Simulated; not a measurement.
C$_{4}$H$_{15}$GeNSi, SMILES `CC[N]([GeH3])[SiH](C)C`, relaxed with RKS PBE0-D4/def2-TZVP in the Gaussian-basis code of the program from a PBE-D4/def2-SVP geometry. The force threshold is 0.005 eV/Å; the program also tests the step.

The species carries charge 0 and has multiplicity 1.

Start:

```xyz
22

C     1.976   -1.958    0.177
C     1.661   -0.500    0.525
N     0.504    0.046   -0.195
Ge    0.749    0.489   -1.984
Si   -1.045    0.142    0.643
C    -1.146    1.667    1.756
C    -2.460    0.158   -0.608
H     1.106   -2.610    0.398
H     2.848   -2.332    0.753
H     2.212   -2.069   -0.902
H     1.475   -0.420    1.621
H     2.563    0.129    0.337
H     2.242    0.893   -2.133
H     0.444   -0.687   -2.962
H    -0.178    1.684   -2.332
H    -1.159   -1.084    1.524
H    -1.095    2.597    1.153
H    -2.093    1.681    2.335
H    -0.307    1.688    2.482
H    -2.422   -0.725   -1.278
H    -3.432    0.137   -0.074
H    -2.444    1.072   -1.236
```

| step | energy (eV) | largest force (eV/Å) | largest move (Å) |
| --- | --- | --- | --- |
| 1 | -70265.1730 | 0.533 | 0.000 |
| 2 | -70265.2568 | 0.324 | 0.035 |
| 3 | -70265.2674 | 0.054 | 0.018 |
| 4 | -70265.2677 | 0.022 | 0.007 |
| 5 | -70265.2680 | 0.016 | 0.012 |
| 6 | -70265.2683 | 0.039 | 0.035 |
| 7 | -70265.2685 | 0.037 | 0.029 |
| 8 | -70265.2687 | 0.020 | 0.033 |
| 9 | -70265.2688 | 0.010 | 0.019 |
| 10 | -70265.2689 | 0.015 | 0.012 |
| 11 | -70265.2690 | 0.018 | 0.016 |
| 12 | -70265.2690 | 0.014 | 0.015 |
| 13 | -70265.2691 | 0.016 | 0.035 |
| 14 | -70265.2691 | 0.011 | 0.004 |
| 15 | -70265.2691 | 0.005 | 0.005 |
| 16 | -70265.2691 | 0.003 | 0.008 |

End:

```xyz
22

C     2.004   -1.876    0.204
C     1.618   -0.443    0.528
N     0.462    0.033   -0.225
Ge    0.719    0.376   -2.012
Si   -1.050    0.131    0.604
C    -1.100    1.571    1.798
C    -2.452    0.263   -0.624
H     1.168   -2.551    0.401
H     2.859   -2.197    0.804
H     2.278   -1.980   -0.850
H     1.400   -0.367    1.600
H     2.479    0.217    0.355
H     2.195    0.789   -2.169
H     0.446   -0.855   -2.902
H    -0.212    1.518   -2.450
H    -1.218   -1.119    1.411
H    -1.032    2.522    1.261
H    -2.030    1.569    2.374
H    -0.270    1.527    2.507
H    -2.439   -0.559   -1.344
H    -3.406    0.224   -0.093
H    -2.420    1.205   -1.178
```

Hardware: 5 threads of an AMD EPYC 7R13 on a shared host and a share of an NVIDIA H100 80 GB. Wall time 62 s, peak host memory 1 GiB.
